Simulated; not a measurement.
Program: an electronic-structure code.

The input (input.yaml):

```yaml
crystal:
  lattice:
    - [7.53, 0.0, 0.0]
    - [-3.765, 6.521171, 0.0]
    - [0.0, 0.0, 13.0]
  atoms:
    - { symbol: B, position: [0.00026038, 0.00084804, 0.07086603] }
    - { symbol: "N", position: [0.22253699, 0.11195625, 0.07060917] }
    - { symbol: B, position: [0.00030164, 0.33415411, 0.07097539] }
    - { symbol: "N", position: [0.22254156, 0.44529322, 0.07087177] }
    - { symbol: B, position: [0.0001301, 0.66740559, 0.07059457] }
    - { symbol: "N", position: [0.22253467, 0.77862468, 0.07023899] }
    - { symbol: B, position: [0.33372905, 0.00100142, 0.07037168] }
    - { symbol: "N", position: [0.55586651, 0.11195727, 0.07062317] }
    - { symbol: B, position: [0.33370206, 0.33423974, 0.07092735] }
    - { symbol: "N", position: [0.55586758, 0.44529108, 0.0709973] }
    - { symbol: B, position: [0.33372643, 0.66740887, 0.07062215] }
    - { symbol: "N", position: [0.55585917, 0.77861292, 0.07085053] }
    - { symbol: B, position: [0.66702647, 0.00084373, 0.07088817] }
    - { symbol: "N", position: [0.88919911, 0.11195315, 0.07100734] }
    - { symbol: B, position: [0.66697845, 0.33423367, 0.07092504] }
    - { symbol: "N", position: [0.88919683, 0.4452917, 0.07085223] }
    - { symbol: B, position: [0.66694794, 0.6674608, 0.07102027] }
    - { symbol: "N", position: [0.88919943, 0.77861365, 0.07081737] }
    - { symbol: Ca, position: [0.25212114, 0.85644339, 0.38286498] }
basis:
  ecutwfc: 500.0
kpoints:
  mp_grid: { grid: [2, 2, 1] }
hamiltonian:
  xc: r2scan
scf:
  occupations: { method: gaussian, width: 0.05 }
  lower_state_search: "off"
  max_iter: 81
neb:
  images: 0
  f_tol: 0.05
  initial_path: linear
  max_iterations: 8
  final_atoms:
    - { symbol: B, position: [0.00013011, 0.00073894, 0.07059457] }
    - { symbol: "N", position: [0.22253468, 0.11195803, 0.07023899] }
    - { symbol: B, position: [0.00026039, 0.33418139, 0.07086603] }
    - { symbol: "N", position: [0.222537, 0.4452896, 0.07060917] }
    - { symbol: B, position: [0.00030165, 0.66748746, 0.07097539] }
    - { symbol: "N", position: [0.22254157, 0.77862657, 0.07087177] }
    - { symbol: B, position: [0.33372644, 0.00074222, 0.07062215] }
    - { symbol: "N", position: [0.55585918, 0.11194627, 0.07085053] }
    - { symbol: B, position: [0.33372906, 0.33433477, 0.07037168] }
    - { symbol: "N", position: [0.55586652, 0.44529062, 0.07062317] }
    - { symbol: B, position: [0.33370207, 0.66757309, 0.07092735] }
    - { symbol: "N", position: [0.55586759, 0.77862443, 0.0709973] }
    - { symbol: B, position: [0.66694795, 0.00079415, 0.07102027] }
    - { symbol: "N", position: [0.88919944, 0.111947, 0.07081737] }
    - { symbol: B, position: [0.66702648, 0.33417708, 0.07088817] }
    - { symbol: "N", position: [0.88919912, 0.4452865, 0.07100734] }
    - { symbol: B, position: [0.66697846, 0.66756702, 0.07092504] }
    - { symbol: "N", position: [0.88919684, 0.77862505, 0.07085223] }
    - { symbol: Ca, position: [0.25212115, 1.18977674, 0.38286498] }
  order_check: false
```

Run as:

```bash
$ dft run input.yaml --threads 2 --pin off --max-ram 5120MiB --backend cpu --events-out ev --progress --plain --runs-dir out
```

Q: What happens when this is run?

A: The input was rejected before any iteration.

```
Error: invalid value for `neb.images`: must be ≥ 1; got 0
```

Run time: the r2SCAN path search behind this (19 atoms in its input) lasted 0.02 s of wall time on 2 threads of Intel Xeon 6975P-C (Granite Rapids). The host was shared, and the program was a development build.
